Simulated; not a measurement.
A set of 12 reactions (group exchange), with CCSD(T)/CBS values in kJ/mol:

```csv
reaction,ΔE
`C[O][In]([CH3])[O]C` + CH₃SH → `C[O][In]([CH3])[SH]` + `COC`,-40.0
`S[CH2][GeH3]` + `[GeH3][SiH2][GeH2][GeH3]` → `[GeH3][GeH2][SiH2][GeH2][GeH3]` + CH₃SH,-56.5
`C#C[SiH2]S[SiH3]` + `C#C` → `C#C[SiH2]C#C` + `[SiH3]S`,31.1
`[BH2][GaH][OH]` + `[CH3][GeH3]` → `[BH2][GaH][GeH2][CH3]` + H₂O,24.6
`C[BH][GeH2][CH3]` + `C=COC` → `C=COCC` + `C[BH][GeH3]`,13.9
`NC#C[SeH]` + `O=CC[SiH3]` → `O=CC([SiH3])[SeH]` + `C#CN`,0.7
`CC[SiH2]O[SiH3]` + `[SiH3][GeH3]` → `[SiH3][SiH2][GeH3]` + `CC[SiH2]O`,98.0
`C[SiH](C)[SiH2]F` + `C[CH2][InH2]` → `C[CH](C)[InH2]` + `C[SiH2][SiH2]F`,45.7
`C=[C]([AlH2])C(C)=N` + `C1O[SiH2][SiH2]1` → `[AlH2][CH]1O[SiH2][SiH2]1` + `C=CC(C)=N`,8.0
`FCOCF` + `[NH2][GeH3]` → `[NH2][GeH2][CH2]F` + `OCF`,-17.2
`CCB(O)O[SiH3]` + `FC#[C][GeH3]` → `FC#[C][GeH2][SiH3]` + `CCB(O)O`,69.6
`C[S][GaH][Cl]` + `CCBS` → `CC(C)BS` + `[SH][GaH][Cl]`,-11.7
```

Isolated molecules relaxed with PBE0-D4/def2-TZVP; ΔE leaves out vibrations. CCSD(T)/CBS is the MP2 limit (def2-TZVPP, def2-QZVPP) plus CCSD(T) − MP2 in def2-TZVPP, frozen cores. This one scheme is used for every species. Functionals use def2-TZVPP. B3LYP here is the variant with VWN-RPA as its local correlation; programs differ in this. Elements past krypton have def2 core potentials. For Ga, Ge, In, Se outer-core shells are correlated without core-valence functions, which leaves a few kJ/mol of doubt a bond. Scalar relativity is left out up to krypton. One conformer a species, not always the lowest.

Q: Give the mean, mean absolute and largest difference (level minus CCSD(T)/CBS, kJ/mol) for: PBE-D4, B3LYP-D4, ωB97M-V, B2PLYP, PBE, PBE0, SCS-MP2/def2-TZVPP, CCSD/def2-TZVPP, HF/def2-QZVPP, MP2/def2-QZVPP, SCS-MP2/def2-QZVPP, HF/CBS(def2), MP2/CBS(def2), CCSD/CBS(def2). (Estimate.)

A: Computed: 
```
             level  mean  mean absolute  largest
            PBE-D4  -4.3            7.7    -25.8
          B3LYP-D4   1.0            3.4      9.2
           ωB97M-V   1.5            3.1      7.4
            B2PLYP   2.4            4.5     11.7
               PBE  -4.0            8.3    -26.7
              PBE0  -2.7            7.3    -18.2
SCS-MP2/def2-TZVPP   3.4            5.3     13.0
   CCSD/def2-TZVPP   0.9            3.9      8.6
     HF/def2-QZVPP   8.8           14.7     31.5
    MP2/def2-QZVPP   1.7            2.5      6.7
SCS-MP2/def2-QZVPP   3.7            4.4     12.6
      HF/CBS(def2)   8.9           14.8     31.9
     MP2/CBS(def2)   1.3            2.5      5.7
    CCSD/CBS(def2)   0.7            1.5      4.1
```

The largest T1 diagnostic in the set is 0.015, for `C[O][In]([CH3])[O]C` (customary mark 0.02).

CCSD(T)/CBS is a level of theory with its own doubt, and the functionals carry their triple-zeta basis error, so these figures describe this set and don't rank the functionals.

Wall-clock times of runs on species here (3 to 17 atoms): PBE-D4/def2-TZVPP single point (47 runs), 0.25 to 23 s each on 2 to 6 threads, plus one NVIDIA H100 GPU for 6 of the runs; B97M-V/def2-TZVPP single point (39 runs), 0.55 to 21 s each on 2 to 6 threads, plus one NVIDIA H100 GPU for 4 of the runs; MP2/def2-QZVPP single point (41 runs), 4.3 to 68 s each on 2 to 6 threads, plus one NVIDIA H100 GPU for 8 of the runs; PBE0-D4/def2-TZVP vibrational analysis (38 runs), 0.8 s to 10 min each on 2 to 4 threads, plus one NVIDIA H100 GPU for 4 of the runs. They ran on various AMD EPYC, Arm Neoverse and Intel Xeon processors (where recorded). Some hosts and some GPUs were shared, and the program was a development build.
